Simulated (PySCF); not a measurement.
Species: VI2(OMe)2, C₂H₆I₂O₂V (doublet state).
Bonds: V1–I2, V1–I3, V1–O4, V1–O9, O4–C5, O9–C10. Hydrogens: H6, H7, H8 on C5; H11, H12, H13 on C10.

The calculation used PBE0-D3(BJ)/def2-SVP geometry optimisation, gas phase, def2 core potentials past Kr in PySCF.

Q: Give the optimised bond lengths and angles.

A: 
| bond | length (Å) |
| --- | --- |
| V1–I2, V1–I3 | 2.545 |
| V1–O4, V1–O9 | 1.710 |
| O4–C5, O9–C10 | 1.402 |
| C5–H6 and 5 like bonds | 1.102 |

Bonds in one row agree within 0.01 Å and their mean is given. A selection of angles:
| angle | degrees |
| --- | --- |
| I2–V1–I3 | 104.6 |
| I2–V1–O4 | 109.0 |
| I3–V1–O9 | 108.3 |
| O4–V1–O9 | 116.0 |
| V1–O4–C5 | 136.7 |
| O4–C5–H6 | 110.4 |
| H6–C5–H7 | 109.2 |
| V1–O9–C10 | 136.5 |

Dihedral angles: I2–V1–O4–C5 58° (synclinal); I2–V1–O9–C10 -58° (synclinal).

V1 (vanadium bonded to 2 I and 2 O) is distorted tetrahedral (angles from 104.6° to 116.0°).

Stationary, but not proved a minimum. ⟨S²⟩ = 0.766 (exact for a doublet: 0.75).

On an Arm Neoverse V1 with one thread, shared host with 32 logical CPUs at a one-minute load of 26, this took 18 min and 0.95 GiB of memory at its peak. That covers the optimisation of the geometry.
